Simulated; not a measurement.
Reactions of `[CH3][AlH][CH]=N`.

Isolated molecules relaxed with PBE0-D4/def2-TZVP; ΔE leaves out vibrations. CCSD(T)/CBS is the MP2 limit (def2-TZVPP, def2-QZVPP) plus CCSD(T) − MP2 in def2-TZVPP, frozen cores. This one scheme is used for every species. DFT in def2-TZVPP. Elements past krypton have def2 core potentials. For I, Te outer-core shells are correlated without core-valence functions, which leaves a few kJ/mol of doubt a bond. Each species was taken in one conformer, which may not be the lowest.

```json
{"reaction": "`[CH3][AlH][CH]=N` + HI → `[CH3][AlH][I]` + `C=N`", "ωB97X-V (eV)": "-1.76", "CCSD(T)/CBS(def2) (eV)": "-1.81"}
{"reaction": "`[CH3][AlH][CH]=N` + `BO` → `B[O][AlH][CH3]` + `C=N`", "ωB97X-V (eV)": "-1.57", "CCSD(T)/CBS(def2) (eV)": "-1.57"}
{"reaction": "`[CH3][AlH][CH]=N` → `C[CH]1[NH][AlH]1`", "ωB97X-V (eV)": "0.33", "CCSD(T)/CBS(def2) (eV)": "0.34"}
{"reaction": "`[CH3][AlH][CH]=N` + `[SiH3][TeH]` → `[CH3][AlH][Te][SiH3]` + `C=N`", "ωB97X-V (eV)": "-1.41", "CCSD(T)/CBS(def2) (eV)": "-1.49"}
{"reaction": "`[CH3][AlH][CH]=N` + `N=S=O` → `CN=S=O` + `N=[CH][AlH2]`", "ωB97X-V (eV)": "0.61", "CCSD(T)/CBS(def2) (eV)": "0.65"}
{"reaction": "`[CH3][AlH][CH]=N` + H₂O → `[CH3][AlH][OH]` + `C=N`", "ωB97X-V (eV)": "-1.59", "CCSD(T)/CBS(def2) (eV)": "-1.56"}
{"reaction": "`[CH3][AlH][CH]=N` → `CC#[N+][AlH3-]`", "ωB97X-V (eV)": "-0.36", "CCSD(T)/CBS(def2) (eV)": "-0.36"}
{"reaction": "`[CH3][AlH][CH]=N` + H₂O → `N=[CH][AlH][OH]` + CH₄", "ωB97X-V (eV)": "-1.54", "CCSD(T)/CBS(def2) (eV)": "-1.51"}
{"reaction": "`[CH3][AlH][CH]=N` + `CF` → `[CH3][AlH][CH2]F` + `C=N`", "ωB97X-V (eV)": "0.15", "CCSD(T)/CBS(def2) (eV)": "0.18"}
{"reaction": "`[CH3][AlH][CH]=N` + HCl → `[CH3][AlH][Cl]` + `C=N`", "ωB97X-V (eV)": "-1.89", "CCSD(T)/CBS(def2) (eV)": "-1.89"}
```

Largest T1 diagnostic: 0.020, for `N=S=O`.

Wall-clock times of runs on species here (2 to 11 atoms): PBE0-D4/def2-TZVPP single point (21 runs), 0.2 to 5.5 s each on 2 to 4 threads; wB97X-V/def2-TZVPP single point (21 runs), 0.5 to 12 s each on 2 to 4 threads; MP2/def2-QZVPP single point (12 runs), 7.5 to 40 s each on 2 to 4 threads; PBE0-D4/def2-TZVP vibrational analysis (20 runs), 0.8 s to 2.3 min each on 2 threads. They ran on various AMD EPYC, Arm Neoverse and Intel Xeon processors (where recorded). Some hosts were shared with other jobs. The program was a development build.
